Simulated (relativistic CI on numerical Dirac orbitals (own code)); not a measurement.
Radial Dirac CI calculation of Db.

Command:

```sh
python run_levels.py task.json out
```

Input:

```
atom Db  Z=105  charge=0  electrons=105
nucleus A=268  rms_radius_fm=5.9599
hamiltonian dirac-coulomb  breit=on  qed=on  c_scale=1
orbitals kli  potential=per-configuration
slater_scale 0.5
correlation none
mixing on
grid step=0.0125 r_max=485.4
scf mixing=0.4 start=green max_iterations=150 tolerance=2e-08 node_fill=0.05
configurations
  [Rn] 5f14 6d3 7s2
  [Rn] 5f14 6d2 7s2 7p
  [Rn] 5f14 6d 7s2 7p2
  [Rn] 5f14 6d3 7s 7p
  [Rn] 5f14 6d4 7s
end
```

Output:

```
SCF 1: [Rn] 5f14 6d3 7s2
 iter      energy (Ha)   residual   last orbital (Ha)
    1    -39667.569434   2.48e+00     -0.49445
    2    -39694.268583   1.08e+00     -0.26664
    3    -39697.070845   5.69e-01     -0.31811
    4    -39698.024910   7.48e-02     -0.35367
    5    -39698.047638   1.19e-02     -0.35744
    6    -39698.049764   3.51e-03     -0.35882
    7    -39698.050906   2.94e-03     -0.35979
    8    -39698.050799   2.19e-03     -0.35970
    9    -39698.050495   4.72e-05     -0.35941
   10    -39698.050485   1.08e-05     -0.35943
   11    -39698.050485   1.03e-06     -0.35944
   12    -39698.050485   2.67e-08     -0.35944
   13    -39698.050485   1.69e-08     -0.35944
SCF 2: [Rn] 5f14 6d2 7s2 7p
 iter      energy (Ha)   residual   last orbital (Ha)
    1    -39668.505261   2.47e+00     -0.15777
    2    -39694.234435   1.09e+00     -0.11687
    3    -39697.103551   5.45e-01     -0.13001
    4    -39697.986755   6.47e-02     -0.14038
    5    -39697.998483   1.27e-02     -0.13807
    6    -39698.004820   7.39e-03     -0.13892
    7    -39698.002753   4.20e-03     -0.13848
    8    -39698.004003   1.43e-03     -0.13855
    9    -39698.003826   4.32e-04     -0.13851
   10    -39698.003741   3.52e-06     -0.13851
   11    -39698.003740   5.24e-07     -0.13851
   12    -39698.003740   1.62e-08     -0.13851
SCF 3: [Rn] 5f14 6d 7s2 7p2
 iter      energy (Ha)   residual   last orbital (Ha)
    1    -39669.274592   2.45e+00     -0.15777
    2    -39694.111887   1.10e+00     -0.12823
    3    -39697.044150   5.29e-01     -0.14856
    4    -39697.881805   6.05e-02     -0.16606
    5    -39697.888077   2.00e-02     -0.16258
    6    -39697.896215   5.93e-03     -0.16362
    7    -39697.894680   2.94e-03     -0.16329
    8    -39697.895642   1.23e-03     -0.16336
    9    -39697.895459   2.51e-04     -0.16332
   10    -39697.895406   9.62e-07     -0.16332
   11    -39697.895406   4.09e-07     -0.16332
   12    -39697.895406   1.12e-08     -0.16332
SCF 4: [Rn] 5f14 6d3 7s 7p
 iter      energy (Ha)   residual   last orbital (Ha)
    1    -39667.753760   2.47e+00     -0.15777
    2    -39694.125619   1.08e+00     -0.11165
    3    -39696.956106   5.61e-01     -0.12527
    4    -39697.878094   8.58e-02     -0.12930
    5    -39697.901608   1.34e-02     -0.12729
    6    -39697.905031   2.34e-03     -0.12694
    7    -39697.905185   4.46e-04     -0.12683
    8    -39697.905371   1.42e-04     -0.12667
    9    -39697.905305   2.59e-04     -0.12666
   10    -39697.905353   5.55e-06     -0.12667
   11    -39697.905352   8.71e-07     -0.12667
   12    -39697.905352   4.49e-08     -0.12667
   13    -39697.905352   2.49e-08     -0.12667
   14    -39697.905352   1.08e-08     -0.12667
SCF 5: [Rn] 5f14 6d4 7s
 iter      energy (Ha)   residual   last orbital (Ha)
    1    -39666.736097   2.48e+00     -0.49445
    2    -39694.117624   1.07e+00     -0.25597
    3    -39696.909142   5.84e-01     -0.31289
    4    -39697.892586   1.01e-01     -0.32814
    5    -39697.932602   1.69e-02     -0.33399
    6    -39697.933572   9.67e-03     -0.33373
    7    -39697.935465   1.20e-03     -0.33451
    8    -39697.935749   1.36e-03     -0.33452
    9    -39697.935532   3.13e-04     -0.33430
   10    -39697.935572   4.65e-06     -0.33437
   11    -39697.935573   1.31e-06     -0.33437
   12    -39697.935573   3.10e-08     -0.33437
   13    -39697.935573   1.53e-08     -0.33437
orbital energies (Ha): 5f5/2 -1.0495  5f7/2 -0.9292  6s -3.1814  6p1/2 -2.1333  6p3/2 -1.3000  6d3/2 -0.2559  6d5/2 -0.2157  7s -0.3594
configuration averages (Ha): Dirac-Coulomb, Breit, QED
  6d3 7s2                     -39698.050485   61.734347   44.443650
  6d2 7s2 7p                  -39698.003740   61.734937   44.444081
  6d 7s2 7p2                  -39697.895406   61.735671   44.444604
  6d3 7s 7p                   -39697.905352   61.734116   44.442763
  6d4 7s                      -39697.935573   61.733611   44.442473
levels: no., configuration, term, J, E (cm-1), weight
   1 6d3 7s2                4F   3/2              0.0  0.64
   2 6d2 7s2 7p             4G*  5/2           2205.8  0.55
   3 6d3 7s2                4F   5/2           3641.5  0.87
   4 6d3 7s2                4P   3/2           5323.3  0.43
   5 6d3 7s2                4F   7/2           5792.6  0.60
   6 6d3 7s2                4P   1/2           6059.4  0.65
   7 6d2 7s2 7p             4F*  3/2           6566.7  0.45
   8 6d3 7s2                2G   9/2           6750.3  0.44
   9 6d2 7s2 7p             4D*  1/2           8720.8  0.37
  10 6d2 7s2 7p             4G*  7/2           9292.7  0.71
  11 6d2 7s2 7p             2D*  5/2           9651.3  0.27
  12 6d3 7s2                4P   5/2           9749.9  0.73
  13 6d3 7s2                2G   7/2          10250.9  0.56
  14 6d2 7s2 7p             4D*  3/2          10632.5  0.37
lowest total energy -39591.932260 Ha
end: converged
```

Against the reference input this run has: Slater scale 0.5, end of the grid at 485.4 bohr. The reference run ends at -39591.962061 Ha with Breit and QED terms.

With so few configurations and no correlation the model can put configurations in the wrong order; the tabulated ground configuration is [Rn] 5f14 6d3 7s2. Terms and fine structure of an open d or f shell near neutrality can be off by tens of per cent either way.
